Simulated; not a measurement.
The first iterations of a band of CH$_{2}$BF$_{2}$N (7 atoms, charge 0, multiplicity 1).

Method: RHF/6-31G*.

```yaml
movable_images: 7
climbing_image: yes
spring: 5.0 eV/Å²
optimiser: quadratic models (default)
start_path: through a guess of the saddle point
force_threshold: 0.2 eV/Å
iteration_limit: 60
end_points: relaxed
```

First end point:

```xyz
7
Properties=species:S:1:pos:R:3
C -0.750 0.250 0.952
N 0.346 0.231 0.368
B 0.811 -0.223 -0.885
F 1.293 -1.437 -1.031
F 0.867 0.580 -1.922
H -1.671 -0.138 0.528
H -0.835 0.669 1.945
```

Last end point:

```xyz
7
Properties=species:S:1:pos:R:3
C -1.130 -0.176 1.126
N -0.154 0.443 0.448
B 0.606 -0.040 -0.672
F 0.395 -1.226 -1.173
F 1.527 0.723 -1.201
H -1.252 -1.156 0.657
H 0.070 1.364 0.770
```

| iteration | highest image above the first end (eV) | largest band force component (eV/Å) |
| --- | --- | --- |
| 1 | 5.343 | 6.992 |
| 2 | 4.879 | 4.126 |
| 3 | 4.610 | 4.732 |
| 4 | 4.169 | 3.198 |

Question: Does the band converge within its limit, and where does its top end?

Answer: The forces met the threshold. It ended after 12 iterations with the highest image 4.417 eV above the first end. The threshold of 0.2 eV/Å is loose, so the images may lie well off the minimum-energy path. Neighbouring images differ by up to 2.5 eV, so the band resolves the path poorly. Another band between the same ends (7 images) ends at a top of the same energy, where a vibrational analysis finds 2 clearly imaginary modes. The orbitals stay closed-shell, which can raise the energy where a bond breaks towards radicals; this wasn't checked here.

Run time: 42 s on 1 thread of AMD EPYC 9R45 (Zen 5) (shared host), peak memory 0.15 GiB.
